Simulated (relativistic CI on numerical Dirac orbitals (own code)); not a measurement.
Db LXXXVII: q coefficients and field-shift factors

These numbers are calculated, not measured: Dirac-Coulomb-Breit CI, orbitals from a KLI potential per configuration, derivatives by finite differences, unscaled Slater integrals, QED left out (own radial code, finite nucleus).

CI space (outside the closed core [Ne]): 3s2 3p6 3d, 3s2 3p5 3d2, 3s2 3p4 3d3, 3s 3p6 3d2, 3p6 3d3, 3s 3p5 3d3, 3s2 3p6 4s, 3s2 3p6 4p. Levels of other configurations are missing.

With x = (α/α₀)² − 1 an excitation energy changes as ω = ω₀ + qx; K = 2q/ω₀ is the relative enhancement. Terms are leading LS components, so labels can repeat. The field-shift factor is F = δν/δ⟨r²⟩ for the transition from the lowest level.

Lowest level 3s2 3p6 3d 2D_3/2.

```
               Level  ω₀ (cm⁻¹)   q (cm⁻¹)  F (GHz/fm²)
   3s2 3p6 3d 2D_5/2    3144376  3.288e+06          523
 3s2 3p5 3d2 4D°_3/2    3351191     389900          358
 3s2 3p5 3d2 4D°_1/2    3417944     417100          364
 3s2 3p5 3d2 4F°_5/2    3439143     378700          367
 3s2 3p5 3d2 2G°_7/2    3447328     354100          371
 3s2 3p5 3d2 2P°_3/2    3782713     426400          381
 3s2 3p5 3d2 4D°_5/2    6408286  3.659e+06          885
 3s2 3p5 3d2 4G°_9/2    6448219  3.619e+06          915
 3s2 3p5 3d2 4F°_7/2    6503745  3.643e+06          908
 3s2 3p5 3d2 4D°_3/2    6561425  3.669e+06          879
3s2 3p5 3d2 2H°_11/2    6575931  3.592e+06          923
 3s2 3p5 3d2 4P°_5/2    6577082  3.652e+06          893
 3s2 3p5 3d2 2G°_7/2    6601143  3.632e+06          892
```

At this charge energies of transitions that change n are usually good to better than 1 %, and those within a shell (Δn = 0) to a few per cent.

(1) Which transition from the lowest level has the largest |K|?

Results:

(1) 3s2 3p6 3d 2D_5/2 at 3144376 cm⁻¹, K = 2.09.
